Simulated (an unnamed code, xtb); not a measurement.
Isomers of C4H8BNSi in order of energy

9 gas-phase structures of C4H8BNSi, from a drawn sample of its isomers (lower ones may exist). Each was relaxed with GFN2-xTB:

A. `NC1=CC=C([SiH3])B1`, a singlet
B. `NC1=CC=CB1[SiH3]`, a singlet
C. `NC1=CBC=C1[SiH3]`, a singlet
D. `NC1=CBC([SiH3])=C1`, a singlet
E. `NC1=CB([SiH3])C=C1`, a singlet
F. `NC1=C([SiH3])C=CB1`, a singlet
G. `NB1C=CC([SiH3])=C1`, a singlet
H. `NB1C=CC=C1[SiH3]`, a singlet
I. `NC1=CC([SiH3])=CB1`, a singlet

Problem. Estimate their order in r2SCAN-D4/def2-SVP energy at these geometries, lowest first.

Solution. Calculated order at r2SCAN-D4/def2-SVP: H (0.000), G (0.138), D (1.425), C (1.478), E (1.574), F (1.717), A (1.720), B (1.899), I (1.922) eV. Less than 1 kcal/mol parts F and A; B and I, so the order within those pairs means little.

Energies above the lowest of each column, in eV; the last columns are at B3LYP-D3(BJ)/def2-SVP geometries and were run for some of them only (a dash: not run or not comparable):

```tsv
structure	GFN2-xTB	HF/STO-3G	r2SCAN-D4/def2-SVP	B3LYP-D3(BJ)/def2-SVP	CCSD(T)/def2-SVP + ΔMP2/def2-TZVPP
H	0.000	0.000	0.000	0.000	0.000
G	0.052	0.008	0.138	0.119	0.111
D	0.695	1.695	1.425	–	–
C	0.661	1.753	1.478	–	–
E	1.075	1.985	1.574	–	–
F	0.830	2.107	1.717	–	–
A	0.911	2.047	1.720	–	–
B	1.272	2.381	1.899	–	–
I	0.952	2.017	1.922	–	–
```

Every level run on H puts it lowest or level with the lowest. Some further structures that were screened fall inside this span and aren't listed. Flexible structures stand in one conformer each, not always the lowest. Frequencies (GFN2-xTB) were run for G, H alone. ΔMP2 is the change of the MP2 energy from the smaller to the larger basis.

Over these structures GFN2-xTB departs from r2SCAN-D4/def2-SVP by 0.272 eV on average once a common shift is removed. The r2SCAN-D4/def2-SVP energy: about 1.8 s on a shared host (unnamed code).

Hardware used for the timed runs behind this: 2 threads of Intel Xeon 6975P-C (Granite Rapids). The machines were shared, and the unnamed code was a development build.
